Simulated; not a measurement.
Polarisabilities and homonuclear dispersion coefficients (atomic units). Calculated with a radial shooting solver on a logarithmic mesh with Libxc functionals: scalar-relativistic Kohn-Sham, exchange-only LDA, spin-unpolarised, spherical densities, finite nucleus; Fermi nuclear charge, rms radius of each element as measured or else 0.836 A^(1/3) + 0.57 fm. Response by self-consistent Sternheimer equations with the Hartree and adiabatic exchange-only LDA kernel, the relativistic mass of each level held fixed and spin-orbit coupling left out. For heavy and open-shell atoms this level of theory can miss by tens of per cent. "Uncoupled" leaves out the induced potential. Quadrupole and octupole values are given only where no p, d or f shell is open.

| species | configuration | alpha1 (bohr^3) | alpha1, uncoupled | alpha2 (bohr^5) | alpha3 (bohr^7) | C6 | C8 | recommended alpha1 |
|---|---|---|---|---|---|---|---|---|
| Db | [Rn] 5f14 6d3 7s2 | 93.61 | 204.0 | - | - | 1166 | - | 42 +/- 4 |
| Db+ | [Rn] 5f14 6d2 7s2 | 41.81 | 80.44 | - | - | 450.0 | - | - |
| Db2+ | [Rn] 5f14 6d2 7s1 | 23.97 | 40.48 | - | - | 194.7 | - | - |
| Db3+ | [Rn] 5f14 6d2 | 10.84 | 17.48 | - | - | 69.40 | - | - |
| Db4+ | [Rn] 5f14 6d1 | 6.088 | 10.67 | - | - | 36.89 | - | - |
| Db5+ | [Rn] 5f14 | 3.656 | 7.306 | 5.325 | 27.65 | 21.87 | 180.6 | - |
| Db6+ | [Rn] 5f13 | 3.116 | 6.007 | - | - | 17.52 | - | - |

Recommended values: Schwerdtfeger and Nagle, table of static dipole polarisabilities (2023 update), measured or computed.

Beside tabulated values, note that spin-unpolarised runs miss the spin-polarisation part of the exchange energy of open shells.

Timing: 7 timed runs behind this took 1.9 to 2.4 s of wall time each (median 2.1 s), on one thread (processor not recorded).
